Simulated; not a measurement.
Reaction (cleavage of the Si–Si bond): `B[SiH2][SiH](C)F` + `BO` → `BO[SiH2]B` + `C[SiH2]F`

Isolated molecules relaxed with PBE0-D4/def2-TZVP; ΔE leaves out vibrations. CCSD(T)/CBS adds triple-zeta CCSD(T) − MP2 to the extrapolated MP2 energy (def2 sets, frozen cores). This one scheme is used for every species. DFT in def2-TZVPP. B3LYP here is the variant with VWN-RPA as its local correlation; programs differ in this. HSE06 is defined as in plane-wave codes. One conformer a species, not always the lowest.

| level | ΔE (kcal/mol) | difference from CCSD(T)/CBS |
| --- | --- | --- |
| LDA (SPW92) | -11.8 | 6.7 |
| PBE-D4 | -11.0 | 7.5 |
| revPBE-D4 | -11.1 | 7.4 |
| BLYP-D4 | -16.1 | 2.4 |
| r2SCAN-D4 | -15.8 | 2.7 |
| B97M-V | -16.6 | 1.9 |
| PBE0-D4 | -13.5 | 5.0 |
| B3LYP-D4 | -17.8 | 0.7 |
| r2SCANh-D4 | -16.3 | 2.2 |
| HSE06-D4 | -13.4 | 5.1 |
| BHLYP-D4 | -20.8 | -2.3 |
| CAM-B3LYP-D4 | -20.0 | -1.5 |
| ωB97X-V | -18.1 | 0.4 |
| ωB97M-V | -18.7 | -0.2 |
| B2PLYP | -19.7 | -1.2 |
| PBE-QIDH | -17.3 | 1.2 |
| PBE | -11.7 | 6.8 |
| revPBE | -11.7 | 6.8 |
| r2SCAN | -16.0 | 2.5 |
| PBE0 | -14.2 | 4.3 |
| B3LYP | -19.0 | -0.5 |
| r2SCANh | -16.5 | 2.0 |
| HSE06 | -14.1 | 4.4 |
| CAM-B3LYP | -20.8 | -2.3 |
| LC-ωPBE | -16.8 | 1.7 |
| RPA@PBE/def2-TZVPP | -18.8 | -0.3 |
| HF/def2-SVP | -22.6 | -4.1 |
| MP2/def2-SVP | -17.1 | 1.4 |
| CCSD/def2-SVP | -16.6 | 1.9 |
| CCSD(T)/def2-SVP | -15.7 | 2.8 |
| HF/def2-TZVPP | -26.5 | -8.0 |
| MP2/def2-TZVPP | -19.9 | -1.4 |
| CCSD/def2-TZVPP | -19.6 | -1.1 |
| CCSD(T)/def2-TZVPP | -18.3 | 0.2 |
| HF/def2-QZVPP | -27.1 | -8.6 |
| MP2/def2-QZVPP | -20.1 | -1.6 |
| SCS-MP2/def2-QZVPP | -21.7 | -3.2 |
| HF/CBS(def2) | -27.2 | -8.7 |
| MP2/CBS(def2) | -20.0 | -1.5 |
| CCSD/CBS(def2) | -19.7 | -1.2 |
| CCSD(T)/CBS | -18.5 | 0 |

Question: What do rigid-rotor, harmonic-oscillator terms from PBE0-D4/def2-TZVP frequencies (298.15 K, 1 bar) make of the CCSD(T)/CBS value? (Estimate.)

Answer: The calculation gave: ΔZPE = -1.3 kcal/mol, ΔH = -20.2 kcal/mol, ΔS = -3 J/(mol·K), ΔG = -20.0 kcal/mol. Modes under 50 cm⁻¹ make the entropy rough.

Largest T1 diagnostic among the species: 0.014.

From BLYP to BHLYP (50 % exact exchange), in def2-TZVPP and without D4, ΔE moves by −4.8 kcal/mol. The D4 term adds +1.2 kcal/mol with B3LYP and +0.7 kcal/mol with PBE0; it sums over pairs of atoms, weighted by their polarisabilities, and B3LYP, whose exchange is more repulsive, gets the larger term.

CCSD(T)/CBS has its own doubt, a few kJ/mol and more with outer-core shells, so smaller differences from it don't rank the levels.

Wall-clock times of runs on species here (5 to 13 atoms): HSE06-D4/def2-TZVPP single point, 0.86 s on 2 threads; CCSD(T)/def2-SVP single point (4 runs), 0.3 to 5.5 s each on 2 to 4 threads; LC-wPBE/def2-TZVPP single point (2 runs), 2.9 to 3.1 s each on 2 to 4 threads; r2SCANh-D4/def2-TZVPP single point (4 runs), 1.3 to 5.5 s each on 2 to 4 threads; PBE0-D4/def2-TZVP relaxation (4 runs), 3.9 s to 1.9 min each on 2 to 4 threads; PBE0-D4/def2-TZVP vibrational analysis (4 runs), 13 s to 2.6 min each on 2 to 4 threads. They ran on various AMD EPYC and Arm Neoverse processors (where recorded). Some hosts were shared, so the times are rough. The program was a development build.
